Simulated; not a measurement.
A set of 12 reactions (ligand exchange), with CCSD(T)/CBS values in kJ/mol:

```tsv
reaction	ΔE
`NB(Cl)[O][GeH3]` + NH₃ → `NB(N)Cl` + `[OH][GeH3]`	28.1
`NC#C[SiH2][SiH3]` + `O[SiH2]S` → `O[SiH2]S[SiH2][SiH3]` + `C#CN`	-16.9
`BB(N)[SiH3]` + CH₃OH → `COB(N)[SiH3]` + BH₃	-123.2
`C=C(F)[SiH2][AlH2]` + `C[NH][AlH2]` → `C[N]([AlH2])[AlH2]` + `C=C(F)[SiH3]`	-82.9
`[OH][Al]([Br])[O][SiH3]` + CH₃OH → `C[O][Al]([OH])[Br]` + `O[SiH3]`	26.0
`C[CH2][AlH][OH]` + `OCF` → `[OH][AlH][O]CF` + `CC`	-158.7
`C[SiH2][AlH][CH2]Cl` + `O[SiH3]` → `C[SiH2][AlH][O][SiH3]` + `CCl`	-152.8
`FC([SiH3])S` + `OC[SiH2]O` → `OC[SiH2]O[SiH3]` + `FCS`	-125.2
`B[Si](F)(Cl)O[SiH3]` + `C=C[SiH2]N` → `C=C[SiH2]N[SiH3]` + `B[Si](O)(F)Cl`	45.8
`[CH3][GeH]([SiH3])[PH2]` + H₂S → `[CH3][GeH]([SiH3])[SH]` + PH₃	-20.6
`[CH3][Al]([CH3])[Cl]` + HI → `[CH3][Al]([Cl])[I]` + CH₄	-162.2
`CB(F)CCl` + NH₃ → `CB(N)CCl` + H–F	10.8
```

Calculated with an electronic-structure code (gas phase, PBE0-D4/def2-TZVP geometries, no zero-point term in ΔE). CCSD(T)/CBS adds triple-zeta CCSD(T) − MP2 to the extrapolated MP2 energy (def2 sets, frozen cores). This one scheme is used for every species. Functionals use def2-TZVPP. B3LYP here is the variant with VWN-RPA as its local correlation; programs differ in this. def2 core potentials past Kr. For Br, Ge, I outer-core shells are correlated without core-valence functions, which leaves a few kJ/mol of doubt a bond. Scalar relativity is left out up to krypton. One conformer a species, not always the lowest. Close contacts that the SMILES don't draw, and that count in the energies: Cl···Al 2.46 Å in `C[SiH2][AlH][CH2]Cl`.

Task: Give the mean, mean absolute and largest difference (level minus CCSD(T)/CBS, kJ/mol) for: PBE-D4, r2SCAN-D4, PBE0-D4, B3LYP-D4, ωB97M-V, B2PLYP, PBE, PBE0, B3LYP, MP2/def2-TZVPP, CCSD/def2-TZVPP, HF/CBS(def2), MP2/CBS(def2), CCSD/CBS(def2). (An estimate is asked.)

Result: The calculation gave: 
```
          level  mean  mean absolute  largest
         PBE-D4   6.5            9.5     20.5
      r2SCAN-D4   2.3            3.8      9.3
        PBE0-D4   3.7            5.6     14.8
       B3LYP-D4   0.3            3.0      6.0
        ωB97M-V   0.6            3.1      7.5
         B2PLYP  -0.5            4.6     10.0
            PBE   7.3           10.9     21.4
           PBE0   4.4            7.0     16.1
          B3LYP   1.6            6.0     14.4
 MP2/def2-TZVPP  -3.0            3.5    -11.6
CCSD/def2-TZVPP  -0.1            3.7     -7.0
   HF/CBS(def2)  -5.5           14.8    -33.8
  MP2/CBS(def2)  -3.6            3.6    -10.1
 CCSD/CBS(def2)  -0.7            1.9     -5.4
```

The largest T1 diagnostic in the set is 0.014, for `BB(N)[SiH3]` (customary mark 0.02).

CCSD(T)/CBS is a level of theory with its own doubt, and the functionals carry their triple-zeta basis error, so these figures describe this set and don't rank the functionals.

Wall times of runs on species here (2 to 14 atoms): PBE-D4/def2-TZVPP single point (45 runs), 0.2 to 6 s each; B3LYP-D4/def2-TZVPP single point (45 runs), 0.25 to 11 s each; r2SCAN-D4/def2-TZVPP single point (45 runs), 0.45 to 12 s each; wB97M-V/def2-TZVPP single point (45 runs), 0.55 to 27 s each; PBE0-D4/def2-TZVP relaxation (45 runs), 0.6 s to 3.1 min each; PBE0-D4/def2-TZVP vibrational analysis (35 runs), 1.2 s to 5.3 min each. They ran on 2 to 4 threads of various AMD EPYC, Arm Neoverse and Intel Xeon processors (where recorded). Some hosts were shared with other jobs. The program was a development build.
